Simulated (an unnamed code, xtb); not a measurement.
One start relaxed at several levels (xtb for GFN2-xTB, else the unnamed code in def2-TZVP; correlated levels with the program's default frozen cores; the unnamed code runs unrestricted): AsH4, start shape: square planar.

```xyz
5

As     0.0000     0.0000     0.0000
H     -0.0839     1.1695    -1.0735
H     -1.5096     0.2739     0.4164
H      0.0839    -1.1695     1.0735
H      1.5096    -0.2739    -0.4164
```
Charge 0, spin multiplicity 2.

The start has about D4h symmetry, which a relaxation tends to keep; saddle points are then followed down their imaginary modes, and whether a run stops on one can hang on numerical noise. Bonds are judged by distance (1.2 times the sum of covalent radii, 1.32 for bridging hydrogen, 1.5 where pieces are held stiffly; atoms across a flat four-ring of two O, N, S or halogen bridges, and doubly bridged s-block atoms, are not joined).

The multiplicity alone is fixed; the levels may sit in different spatial states.

| level | first stationary point | lowering from it (kcal/mol) | final structure | point group | As–H bonds (Å) | lowest mode (cm⁻¹) | rough cost (core-s, shared machine) |
|---|---|---|---|---|---|---|---|
| GFN2-xTB | saddle of order 2, 1430i, 746i cm⁻¹ | 38.5 | same bonds, four-coordinate with largest angles of 178° and 93° | C2v | 1.480 to 1.686 | 513 | - |
| HF | saddle of order 2, 1246i, 375i cm⁻¹ | 39.9 | same bonds, four-coordinate with largest angles of 170° and 99° | C2v | 1.501 to 1.649 | 716 | 50 |
| MP2 | first-order saddle, 1585i cm⁻¹ | 41.3 | same bonds, four-coordinate with largest angles of 173° and 97° | C2v | 1.499 to 1.635 | 690 | 100 |
| CCSD(T) | first-order saddle, 1818i cm⁻¹ | 39.9 | same bonds, four-coordinate with largest angles of 173° and 97° | C2v | 1.509 to 1.650 | 667 | 1000 |

GFN2-xTB: This xTB method has no spin polarisation; the multiplicity only sets the occupations.
HF: At the end point <S²> = 0.79.
MP2: At the end point <S²> of the reference = 0.79.
CCSD(T): At the end point <S²> of the reference = 0.80.
